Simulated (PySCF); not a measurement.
Species: C₃H₂BrFO₂.
Geometry (PBE0-D3(BJ)/def2-SVP, Å), atoms numbered from 1 in this order:
```
atom  x, y, z in Å
O1     1.1377   -1.0777    0.9007
C2     0.9292   -0.1027    0.2275
O3     1.8834    0.7502   -0.1474
C4    -0.4166    0.2774   -0.2732
Br5   -0.6164    1.8115   -1.3454
C6    -1.5247   -0.4304    0.0049
F7    -1.5336   -1.5139    0.7390
H8     2.7104    0.4118    0.2288
H9    -2.5124   -0.1428   -0.3689
```

Level of theory: PBE0-D3(BJ)/def2-SVP geometry optimisation, gas phase (PySCF).

Take the most abundant isotopes and a rigid rotor. The values belong to one conformer with, in the numbering `[O:1]=[C:2]([OH:3])/[C:4]([Br:5])=[CH:6]\[F:7]`, O1–C2–O3–H 0°, O1–C2–C4–Br5 -179°.

Give the principal moments of inertia and the rotational constants in cm⁻¹.

Ia = 195.92, Ib = 396.00, Ic = 591.89 u·Å²; 505379 MHz·u·Å²/I gives 2580, 1276 and 853.8 MHz, that is A = 0.08604, B = 0.04257, C = 0.02848 cm⁻¹.

Classify the top.

An asymmetric top. Ray's parameter κ = (2B − A − C)/(A − C) = -0.510; −1 is the prolate and +1 the oblate limit.

What does the inertial defect say?

Planar: Δ = Ic − Ia − Ib = -0.03 u·Å². For a rigid frame Δ = −2 Σ m c², so it vanishes when all atoms lie in the ab plane; here none is more than 0.02 Å from it.

Where do the levels up to J = 5 lie, in MHz?

Above 0(0,0):
J = 1: 1(0,1) 2130, 1(1,1) 3433, 1(1,0) 3856
J = 2: 2(0,2) 6303, 2(1,2) 7271, 2(1,1) 8538, 2(2,1) 12448, 2(2,0) 12535
J = 3: 3(0,3) 12367, 3(1,3) 12978, 3(1,2) 15501, 3(2,2) 18838, 3(2,1) 19252, 3(3,1) 26461, 3(3,0) 26472
J = 4: 4(0,4) 20175, 4(1,4) 20508, 4(1,3) 24654, 4(2,3) 27290, 4(2,2) 28414, 4(3,2) 35126, 4(3,1) 35204, 4(4,1) 45601, 4(4,0) 45602
J = 5: 5(0,5) 29658, 5(1,5) 29821, 5(1,4) 35858, 5(2,4) 37747, 5(2,3) 40029, 5(3,3) 45975, 5(3,2) 46273, 5(4,2) 56444, 5(4,1) 56455, 5(5,1) 69896, 5(5,0) 69896

Which types of transition are allowed, and where do some lines up to J = 4 fall?

The dipole components are |μa| = 1.23 D, |μb| = 0.12 D, |μc| = 0.00 D; the mirror of this Cs structure is the ab plane, so μc vanishes by symmetry (the 0.03 D computed is a residue) and there are no c-type lines. The squared components, which scale the intensities, stand as 1.00 : 0.01 (a : b). Some lines, for components of 0.1 D or more:

```csv
type,branch,"J(Ka,Kc)",MHz,lower level (cm⁻¹)
a,Q,"3(2,1) ← 3(2,2)",414,0.628
a,Q,"3(1,2) ← 3(1,3)",2523,0.433
b,R,"2(0,2) ← 1(1,1)",2870,0.115
b,R,"3(1,2) ← 2(2,1)",3053,0.415
b,R,"1(1,1) ← 0(0,0)",3433,0.000
b,Q,"3(2,1) ← 3(1,2)",3751,0.517
b,Q,"4(2,2) ← 4(1,3)",3761,0.822
a,R,"2(0,2) ← 1(0,1)",4173,0.071
b,Q,"4(1,3) ← 4(0,4)",4478,0.673
b,Q,"3(2,2) ← 3(1,3)",5860,0.433
b,R,"3(1,3) ← 2(0,2)",6675,0.210
b,R,"4(0,4) ← 3(1,3)",7197,0.433
b,Q,"3(3,0) ← 3(2,1)",7220,0.642
a,R,"4(1,4) ← 3(1,3)",7530,0.433
b,Q,"3(3,1) ← 3(2,2)",7622,0.628
a,R,"4(0,4) ← 3(0,3)",7808,0.413
b,R,"4(1,4) ← 3(0,3)",8142,0.413
a,R,"4(2,3) ← 3(2,2)",8452,0.628
a,R,"4(1,3) ← 3(1,2)",9153,0.517
b,Q,"4(4,0) ← 4(3,1)",10398,1.174
b,R,"4(2,3) ← 3(1,2)",11789,0.517
b,R,"3(3,1) ← 2(2,0)",13925,0.418
b,R,"3(3,0) ← 2(2,1)",14024,0.415
b,R,"4(2,2) ← 3(1,3)",15436,0.433
b,R,"4(4,0) ← 3(3,1)",19142,0.883
```

Not checked by PBE0-D3(BJ)/def2-SVP frequencies. These are rigid-rotor constants of the computed structure; measured ground-state constants (B0) also hold zero-point vibration. Quadrupole hyperfine structure (79Br) is left out.

On one thread of an Arm Neoverse V2, shared host with 96 logical CPUs at a one-minute load of 56, this took 62 s wall and 0.53 GiB of memory at its peak. That covers the optimisation of the geometry.
